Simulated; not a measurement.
Geometry optimisation, DFT PBE, scalar-relativistic, plane waves, PAW.

input.yaml

```yaml
crystal:
  lattice:
    - [7.67918, 0.0, 0.0]
    - [0.0, 7.67918, 0.0]
    - [0.0, 0.0, 18.254362]
  atoms:
    - { symbol: H, position: [0.40939201, 0.0, 0.05478143] }
    - { symbol: H, position: [0.09060797, 0.0, 0.05478143] }
    - { symbol: H, position: [0.90939198, 0.0, 0.05478143] }
    - { symbol: H, position: [0.59060795, 0.0, 0.05478143] }
    - { symbol: H, position: [0.40939201, 0.49999998, 0.05478143] }
    - { symbol: H, position: [0.09060797, 0.49999998, 0.05478143] }
    - { symbol: H, position: [0.90939198, 0.49999998, 0.05478143] }
    - { symbol: H, position: [0.59060795, 0.49999998, 0.05478143] }
    - { symbol: Si, position: [0.24999999, 0.0, 0.10219475] }
    - { symbol: Si, position: [0.74999997, 0.0, 0.10219475] }
    - { symbol: Si, position: [0.24999999, 0.49999998, 0.10219475] }
    - { symbol: Si, position: [0.74999997, 0.49999998, 0.10219475] }
    - { symbol: Si, position: [0.24999999, 0.24999999, 0.17656054] }
    - { symbol: Si, position: [0.74999997, 0.24999999, 0.17656054] }
    - { symbol: Si, position: [0.24999999, 0.74999997, 0.17656054] }
    - { symbol: Si, position: [0.74999997, 0.74999997, 0.17656054] }
    - { symbol: Si, position: [0.0, 0.24999999, 0.25092633] }
    - { symbol: Si, position: [0.49999998, 0.24999999, 0.25092633] }
    - { symbol: Si, position: [0.0, 0.74999997, 0.25092633] }
    - { symbol: Si, position: [0.49999998, 0.74999997, 0.25092633] }
    - { symbol: Si, position: [0.0, 0.0, 0.32529211] }
    - { symbol: Si, position: [0.49999998, 0.0, 0.32529211] }
    - { symbol: Si, position: [0.0, 0.49999998, 0.32529211] }
    - { symbol: Si, position: [0.49999998, 0.49999998, 0.32529211] }
    - { symbol: Si, position: [0.24999999, 0.09690689, 0.39746664] }
    - { symbol: Si, position: [0.74999997, 0.09690689, 0.39746664] }
    - { symbol: Si, position: [0.24999999, 0.40309309, 0.37774533] }
    - { symbol: Si, position: [0.74999997, 0.40309309, 0.37774533] }
    - { symbol: H, position: [0.24999999, 0.46898023, 0.45218572] }
    - { symbol: H, position: [0.74999997, 0.46898023, 0.45218572] }
    - { symbol: Hf, position: [1.41444675, 0.32792708, 0.52394939] }
basis:
  ecutwfc: 420.0
kpoints:
  mp_grid: { grid: [2, 2, 1] }
hamiltonian:
  xc: pbe
  pseudopotentials: { kind: paw, paw: { folder: soft_1 } }
scf:
  occupations: { method: gaussian, width: 0.05 }
  lower_state_search: "off"
relax:
  f_tol: 0.03
  max_steps: 60
  adjacent_minimum: "off"
  constraints: [{ sites: [0, 1, 2, 3, 4, 5, 6, 7, 8, 9, 10, 11] }]
output:
  write_density: true
  write_potential: true
  elf: true
  volumetric_format: npy
```

Command:

```bash
$ dft run input.yaml --threads 2 --pin off --max-ram 5120MiB --backend cpu --events-out ev --progress --plain --runs-dir out
```

Where does it end, and by what steps?

It converged. The force dipped under the threshold on the way, but the program's further checks kept it going. Limits of this set-up: coarse k mesh, thin slab, slab without dipole correction. After 15 steps the energy has fallen by 3.456 eV; Hf31 moved furthest, 1.49 Å. Joined: Si22–Hf31 (4.46 → 2.96 Å), Si24–Hf31 (3.92 → 3.15 Å), Si26–Hf31 (3.89 → 2.58 Å), Si28–Hf31 (3.75 → 2.62 Å), H30–Hf31 (3.09 → 2.23 Å).

```json
{"step": "0", "energy less start (eV)": "0.0000", "largest force component (eV/Å)": "2.254", "accepted": "yes"}
{"step": "1", "energy less start (eV)": "-0.9888", "largest force component (eV/Å)": "2.103", "accepted": "yes"}
{"step": "2", "energy less start (eV)": "-1.6900", "largest force component (eV/Å)": "1.675", "accepted": "yes"}
{"step": "3", "energy less start (eV)": "-2.2230", "largest force component (eV/Å)": "1.177", "accepted": "yes"}
{"step": "4", "energy less start (eV)": "-2.6602", "largest force component (eV/Å)": "0.942", "accepted": "yes"}
{"step": "5", "energy less start (eV)": "-3.0151", "largest force component (eV/Å)": "0.764", "accepted": "yes"}
{"step": "6", "energy less start (eV)": "-3.2330", "largest force component (eV/Å)": "0.604", "accepted": "yes"}
{"step": "7", "energy less start (eV)": "-3.3769", "largest force component (eV/Å)": "0.296", "accepted": "yes"}
{"step": "8", "energy less start (eV)": "-3.4368", "largest force component (eV/Å)": "0.144", "accepted": "yes"}
{"step": "9", "energy less start (eV)": "-3.4491", "largest force component (eV/Å)": "0.115", "accepted": "yes"}
{"step": "10", "energy less start (eV)": "-3.4528", "largest force component (eV/Å)": "0.043", "accepted": "yes"}
{"step": "11", "energy less start (eV)": "-3.4537", "largest force component (eV/Å)": "0.034", "accepted": "yes"}
{"step": "12", "energy less start (eV)": "-3.4546", "largest force component (eV/Å)": "0.028", "accepted": "yes"}
{"step": "13", "energy less start (eV)": "-3.4549", "largest force component (eV/Å)": "0.047", "accepted": "yes"}
{"step": "14", "energy less start (eV)": "-3.4560", "largest force component (eV/Å)": "0.018", "accepted": "yes"}
{"step": "15", "energy less start (eV)": "-3.4560", "largest force component (eV/Å)": "0.018", "accepted": "yes"}
```

```xyz
31
Lattice="7.6792 0.0000 0.0000 0.0000 7.6792 0.0000 0.0000 0.0000 18.2544" Properties=species:S:1:pos:R:3
H 3.144 0.000 1.000
H 0.696 0.000 1.000
H 6.983 0.000 1.000
H 4.535 0.000 1.000
H 3.144 3.840 1.000
H 0.696 3.840 1.000
H 6.983 3.840 1.000
H 4.535 3.840 1.000
Si 1.920 0.000 1.865
Si 5.759 0.000 1.865
Si 1.920 3.840 1.865
Si 5.759 3.840 1.865
Si 1.884 1.920 3.153
Si 5.794 1.920 3.154
Si 1.934 5.759 3.285
Si 5.745 5.759 3.285
Si 0.000 1.905 4.537
Si 3.838 1.884 4.387
Si 0.000 5.765 4.664
Si 3.839 5.786 4.739
Si 0.000 0.055 6.001
Si 3.838 0.187 5.950
Si -0.001 3.783 6.005
Si 3.837 3.662 5.878
Si 1.894 0.523 7.330
Si 5.784 0.523 7.328
Si 1.927 2.948 7.032
Si 5.748 2.947 7.027
H 2.229 3.362 8.541
H 5.449 3.356 8.539
Hf 11.520 1.810 8.425
```

Whether the end is a true minimum wasn't checked by a vibrational analysis.

The run took 2.9 min on 2 threads of Intel(R) Xeon(R) Platinum 8175M CPU @ 2.50GHz (Skylake/Cascade Lake) (shared host), peak memory 1.7 GiB.
